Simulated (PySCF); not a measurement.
Isomers of C8H9N. Computed with PySCF 2.14.0, density-fitted response routines, TDDFT PBE0/def2-SVPD, vertical, gas phase, core orbitals frozen in the response. Geometries: GFN2-xTB; one conformer of each isolated species. Triplets are in the Tamm–Dancoff approximation.

Question: Rank by computed LUMO energy, highest first.
A. `[H]/N=C\C1C=CC=CC=C1`
B. `C/N=C/C1=CC=CC=C1`
C. `C(/C(=C/C=C)C(C)=C)#N`
D. `C[C@@H]1[C@H]2[C@H]3C[C@]1(C#N)[C@H]32`
E. `[H]/N=C\C1=CC=CCC=C1`
F. `C=CCc1ccccn1`

Answer: D (0.31 eV), F (-0.81 eV), A (-1.11 eV), B (-1.30 eV), E (-1.69 eV), C (-2.18 eV).

```tsv
SMILES	LUMO (eV)	gap (eV)	first f ≥ 0.01 (nm)	α (au)	f (S1)	T1 (eV)	S1 mainly
C[C@@H]1[C@H]2[C@H]3C[C@]1(C#N)[C@H]32	0.31	8.16	164	86.3	0.002	6.07	H→L (89%)
C=CCc1ccccn1	-0.81	6.41	227	98.6	0.007	4.19	H→L (52%)
[H]/N=C\C1C=CC=CC=C1	-1.11	5.73	257	98.9	0.064	3.30	H→L (83%)
C/N=C/c1ccccc1	-1.30	5.67	241	106.1	0.001	3.38	H-1→L (96%)
[H]/N=C\C1=CC=CCC=C1	-1.69	5.17	271	103.2	0.007	2.91	H-1→L (88%)
C=C/C=C(/C#N)C(=C)C	-2.18	4.83	278	109.7	0.355	2.55	H→L (88%)
```

H and L stand for HOMO and LUMO.

Timing: 6 timed runs behind this (TDDFT PBE0/def2-SVPD; inputs of 18 atoms) took 41 to 86 s of wall time each (median 56 s), on one thread of various Arm Neoverse and Intel Xeon processors. The hosts were shared with other jobs, which can slow a run.
